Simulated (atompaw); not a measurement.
# Pseudopotential generation for uranium (U): PAW (atompaw), PBE, scalar-relativistic.

* Element: U
* Generator: atompaw 4.2.0.5
* Type: PAW
* Functional: PBE
* Relativity: scalar-relativistic
* Frozen core: [Xe] 4f14 5d10
* Valence charge: 14
* Reference configuration: 5f3 6s2 6p6 6d1 7s2 7p0
* Partial waves: 6s (bound): rc 1.85 bohr; 7s (bound): rc 2.95 bohr; 6p (bound): rc 3.00 bohr; 7p (bound, empty): rc 3.00 bohr; 6d (bound): rc 2.65 bohr; 6d channel at 0.2 Ry: rc 3.00 bohr; 5f (bound): rc 3.00 bohr; 5f channel at 1.35 Ry: rc 3.00 bohr
* Local potential: bessel scheme, radius 2.35 bohr
* Core correction: smooth core density matched at 2.00 bohr
* Augmentation charge: besselshape compensation charge, radius 2.35 bohr; PAW radius 3.00 bohr; waves and projectors: custom rrkj gramschmidtortho

All-electron outer shells of the reference configuration (PBE, scalar-relativistic, ld1.x):

```tsv
shell	level (eV)	outermost node (bohr)	outermost maximum (bohr)
5p	-207.22	0.41	0.71
5d	-98.98	0.43	0.80
6s	-47.86	0.78	1.35
6p	-23.24	0.89	1.61
7s	-4.23	1.75	3.50
5f	-3.34	0.44	1.05
6d	-2.33	1.07	2.41
7p	-1.15	2.22	4.97
```

Does the generator finish with these settings?

No. atompaw 4.2.0.5 stopped with "atompaw: The overlap operator has at least one negative eigenvalue!": the overlap operator built from these waves and projectors is not positive definite.

Time and hardware: the atompaw run behind this lasted 27 s of wall time on one thread (processor not recorded).
